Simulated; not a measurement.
Ne2+, configuration [He] 2s2 2p4.

Calculated with a radial shooting solver on a logarithmic mesh with Libxc functionals: non-relativistic Kohn-Sham, PW91, spin-polarised, spherical densities, point nucleus; open shells are filled with parallel spins first.

Energy parts (hartree):
| part | energy |
|---|---|
| total | -126.60854 |
| kinetic | 126.37146 |
| electron-nucleus | -292.92754 |
| Hartree | 51.23198 |
| exchange-correlation | -11.28443 |

Orbitals (lengths in bohr, moments of r in powers of bohr):
| orbital | occ. | eigenvalue (hartree) | <r> | <r^4> | <r^2> |
|---|---|---|---|---|---|
| 1s up | 1 | -32.39186 | 0.1583 | 0.002974 | 0.03379 |
| 1s down | 1 | -32.31547 | 0.1579 | 0.002943 | 0.03363 |
| 2s up | 1 | -2.93817 | 0.8249 | 1.229 | 0.8136 |
| 2s down | 1 | -2.76827 | 0.8390 | 1.338 | 0.8439 |
| 2p up | 3 | -2.09376 | 0.8013 | 1.465 | 0.8109 |
| 2p down | 1 | -1.91628 | 0.8268 | 1.715 | 0.8688 |

The highest occupied level is 2p down at -52.145 eV. The spin density at the nucleus is -0.1059 e/bohr^3 (1s -0.8887, 2s 0.7827), a Fermi contact field of -5.55 T. For comparison, the ionisation energy in NIST's Atomic Spectra Database is 63.423 eV (measured). In exact Kohn-Sham theory the highest level is minus the ionisation energy, but local and semilocal functionals leave it too shallow, through self-interaction and a potential that decays too fast; potentials with the right tail come closer. Spin moment in Bohr magnetons: 2. Summed over all electrons, <r^2> = 5.026 bohr^2, which gives a Langevin (diamagnetic) susceptibility term of -3.98 x 10^-6 cm^3/mol. Virial ratio -V/T = 2.00188. The electron density at the nucleus is 627.5 e/bohr^3. The density falls to 0.001 e/bohr^3 at r = 2.38 bohr.

Time and hardware: the run behind this needed 0.08 s of wall time on one thread (processor not recorded).
